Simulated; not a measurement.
Frontier orbitals of CH$_{7}$AlOSi, SMILES `C[SiH2][AlH][OH]`.

```xyz
11

C    -0.687   -1.115    1.262
Si   -0.083   -0.967   -0.514
Al    0.657    1.291   -1.110
O     0.623    2.423    0.160
H    -1.538   -0.453    1.435
H     0.102   -0.831    1.961
H    -0.996   -2.139    1.486
H     1.042   -1.925   -0.742
H    -1.167   -1.396   -1.451
H     1.157    1.779   -2.541
H     0.891    3.335    0.054
```

The species carries charge 0 and has multiplicity 1. The geometry is a stationary point of PBE0-D4/def2-TZVP. It is one conformer, not always the lowest. Basis def2-TZVPP.

| functional | HOMO (eV) | LUMO (eV) | gap (eV) |
| --- | --- | --- | --- |
| PBE | -6.17 | -1.98 | 4.19 |
| PBE0 | -7.28 | -1.24 | 6.04 |
| B3LYP | -7.10 | -1.42 | 5.68 |
| r2SCANh | -6.81 | -1.48 | 5.33 |
| BHLYP | -8.29 | -0.46 | 7.83 |
| ωB97M-V | -9.28 | 0.40 | 9.68 |
| HF | -9.85 | 1.47 | 11.32 |

From PBE to PBE0 the HOMO moves by −1.10 eV and the LUMO by +0.74 eV, and with ωB97M-V by −3.11 and +2.39 eV, so the gap grows from 4.19 to 9.69 eV with exact exchange. A positive LUMO is unbound and depends on the basis.

B3LYP here is the variant with VWN-RPA as its local correlation; programs differ in this.

Wall-clock times of runs on this molecule (11 atoms): PBE0-D4/def2-TZVPP single point, 3.2 s; B97M-V/def2-TZVPP single point, 8.5 s; wB97M-V/def2-TZVPP single point, 11 s; PBE0-D4/def2-TZVP relaxation, 29 s; PBE0-D4/def2-TZVP vibrational analysis, 2.4 min. They ran on 2 threads of Intel Xeon Platinum 8488C. The hosts were shared with other jobs. The program was a development build.
